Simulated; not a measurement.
Values are calculated unless marked as measured or tabulated.
No V, configuration [Rn] 5f12.

Code: a radial shooting solver on a logarithmic mesh with Libxc functionals. Model: Dirac Kohn-Sham, AM05, spin-unpolarised, spherical densities, finite nucleus; open shells fill j = l - 1/2 first; Fermi nuclear charge, rms radius 5.9 fm (estimated from 0.836 A^(1/3) + 0.57 fm).

Energy parts (eV):
part                       energy
total                  -999737.62
kinetic                1305326.12
electron-nucleus      -2652524.92
Hartree                 362827.00
exchange-correlation    -15365.82

Orbitals (lengths in bohr, moments of r in powers of bohr; r(max) is where P^2 peaks):
orbital,occ.,eigenvalue (eV),r(max),<r>,<1/r>,<r^2>
1s1/2,2,-149417.8,0.006641,0.01163,149.3,0.0001932
2s1/2,2,-29108.24,0.04116,0.04787,38.76,0.002792
2p1/2,2,-28227.10,0.02832,0.03806,38.89,0.001867
2p3/2,4,-21748.84,0.03865,0.04975,25.71,0.003021
3s1/2,2,-7614.173,0.1170,0.1254,13.90,0.01818
3p1/2,2,-7198.361,0.1074,0.1169,13.84,0.01610
3p3/2,4,-5666.090,0.1277,0.1378,10.34,0.02211
3d3/2,4,-5010.862,0.09729,0.1180,10.24,0.01636
3d5/2,6,-4720.952,0.1025,0.1240,9.621,0.01792
4s1/2,2,-2083.568,0.2593,0.2702,5.962,0.08261
4p1/2,2,-1887.845,0.2540,0.2666,5.863,0.08115
4p3/2,4,-1467.917,0.2922,0.3062,4.659,0.1065
4d3/2,4,-1159.053,0.2785,0.2992,4.490,0.1031
4d5/2,6,-1085.370,0.2889,0.3104,4.270,0.1108
4f5/2,6,-678.0054,0.2398,0.2921,4.038,0.09902
4f7/2,8,-657.2848,0.2443,0.2974,3.956,0.1025
5s1/2,2,-519.6114,0.5247,0.5458,2.723,0.3334
5p1/2,2,-437.2935,0.5339,0.5604,2.614,0.3531
5p3/2,4,-325.9277,0.6091,0.6428,2.148,0.4641
5d3/2,4,-205.3601,0.6415,0.6981,1.932,0.5535
5d5/2,6,-188.9354,0.6647,0.7257,1.842,0.5980
5f5/2,6,-54.9224,0.7697,0.9638,1.368,1.108
5f7/2,6,-52.3297,0.7856,0.9903,1.330,1.171
6s1/2,2,-109.9142,1.089,1.182,1.149,1.557
6p1/2,2,-84.2151,1.169,1.293,1.036,1.874
6p3/2,4,-65.2521,1.372,1.526,0.8463,2.605

The highest occupied level is 5f7/2 at -52.330 eV. The density falls to 0.001 e/bohr^3 at r = 3.11 bohr. For comparison, the ionisation energy in NIST's Atomic Spectra Database is 60 eV (theoretical). In exact Kohn-Sham theory the highest level is minus the ionisation energy, but local and semilocal functionals leave it too shallow, through self-interaction and a potential that decays too fast; potentials with the right tail come closer.

Beside tabulated values, note that spin-unpolarised runs miss the spin-polarisation part of the exchange energy of open shells.

The run behind this took 0.26 s of wall time on one thread (processor not recorded).
